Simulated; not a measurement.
W VII, 68 electrons, occupied as [Xe] 4f13 6s1 (not the ground configuration). Calculated with a radial shooting solver on a logarithmic mesh with Libxc functionals: scalar-relativistic Kohn-Sham, r2SCAN, spin-polarised, spherical densities, finite nucleus; open shells are filled with parallel spins first (spin-orbit coupling, left out, can overturn this in heavy ions); meta-GGA in the generalised Kohn-Sham scheme; Fermi nuclear charge, rms radius 5.3658 fm.

Normalised radial functions P(r) = r R(r), r in bohr:

r,5p down
0.001054,0.0020
0.001406,0.0033
0.00189,0.0054
0.002541,0.0088
0.003389,0.0141
0.004557,0.0229
0.006078,0.0363
0.008171,0.0573
0.0109,0.0872
0.01465,0.1297
0.0197,0.1830
0.02628,0.2374
0.03533,0.2752
0.04712,0.2603
0.06335,0.1514
0.08449,-0.0553
0.1136,-0.2975
0.1527,-0.3902
0.2037,-0.1728
0.2739,0.2912
0.3653,0.5836
0.4911,0.3233
0.655,-0.3700
0.8806,-0.9843
1.184,-1.0581
1.579,-0.6855
2.123,-0.2607
2.832,-0.0560
3.807,-0.0049
5.078,-0.0001
6.827,0.0000

5p down: eigenvalue -125.03 eV, 3 radial nodes at r = 0.0790, 0.229, 0.568 bohr, <r> = 1.16 bohr, 90 % of the charge inside 1.66 bohr.

Cost: the run behind this took 0.23 s on one thread (processor not recorded).
